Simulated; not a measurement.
Values are calculated unless marked as measured or tabulated.
Ra III, 86 electrons, occupied as [Rn].

Level of theory: non-relativistic Kohn-Sham, BP86, spin-unpolarised, spherical densities, point nucleus; relativity is left out, which matters for an element this heavy (a radial shooting solver on a logarithmic mesh with Libxc functionals).

Energy parts (hartree):
part                       energy
total                 -23099.9268
kinetic                23094.8994
electron-nucleus      -54797.4711
Hartree                 9009.8971
exchange-correlation    -407.2523

Orbitals (lengths in bohr, moments of r in powers of bohr; r(90%) holds 90 % of the orbital's charge):
orbital  occ.  eigenvalue (hartree)  r(90%)   <1/r>      <r^2>      <r>
1s          2             -3365.597  0.0305   87.45  0.0003947  0.01719
2s          2             -577.8496   0.110   20.69   0.006084  0.07207
2p          6             -558.1228  0.0980   20.73   0.004473  0.06081
3s          2             -143.1331   0.262   8.109    0.03695   0.1801
3p          6             -133.5844   0.254   8.071    0.03379   0.1710
3d         10             -115.7415   0.229   8.016    0.02569   0.1485
4s          2             -35.00158   0.553   3.632     0.1693   0.3880
4p          6             -30.67757   0.560   3.553     0.1710   0.3885
4d         10             -22.64208   0.573   3.393     0.1724   0.3874
4f         14             -11.59685   0.592   3.131     0.1701   0.3806
5s          2              -7.56931    1.16   1.640     0.7515   0.8205
5p          6              -5.97314    1.23   1.547     0.8341   0.8624
5d         10              -3.24027    1.44   1.332      1.102   0.9846
6s          2              -1.46317    2.66  0.6856      3.901    1.870
6p          6              -1.04363    3.04  0.6018      5.007    2.114

The highest occupied level is 6p at -28.398 eV. The density falls to 0.001 e/bohr^3 at r = 3.99 bohr. The electron density at the nucleus is 4.912e+05 e/bohr^3. Summed over all electrons, <r^2> = 61.41 bohr^2, which gives a Langevin (diamagnetic) susceptibility term of -48.6 x 10^-6 cm^3/mol. For comparison, the ionisation energy in NIST's Atomic Spectra Database is 31 eV (theoretical). In exact Kohn-Sham theory the highest level is minus the ionisation energy, but local and semilocal functionals leave it too shallow, through self-interaction and a potential that decays too fast; potentials with the right tail come closer.

Cost: the run behind this took 0.1 s (wall time) on one thread (processor not recorded).
